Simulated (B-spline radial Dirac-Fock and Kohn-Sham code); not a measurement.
## Auger decay of the M1 hole in Bk²⁺

System: Bk²⁺ in the configuration [Rn] 5f9.

Method: independent-particle rates on relativistic LDA orbitals of the hole state (multipoles up to L = 3, Coulomb Auger matrix elements, transition energies from Dirac-Fock). Computed with a radial atomic solver. Kinetic energies are configuration averages from the vacuum level; the two-hole energies are estimated from single-hole states.

```csv
transition,kinetic energy (eV),width (meV),share (%)
M1-M2O2,34.95,353,1.8
M1-M2O3,114.2,402,2.0
M1-M3N3,251.4,685,3.4
M1-M4N1,373.3,546,2.7
M1-M5N1,599.4,736,3.7
M1-M3N5,602.0,523,2.6
M1-M3N6,989.8,4300,21.5
M1-M3N7,1006.3,5120,25.6
M1-M5N5,1457.5,334,1.7
M1-M5N7,1862.4,374,1.9
```

Coster-Kronig rates are the weakest part of this model and often come out 1.5 to 2.5 times too large. The listed channels hold 67 % of the non-radiative rate. Summed by principal shells, of 20.0 eV in all: MMN 73.6 %, MMO 15.8 %, MNN 6.5 %, MNO 2.0 %, MMP 1.7 %.
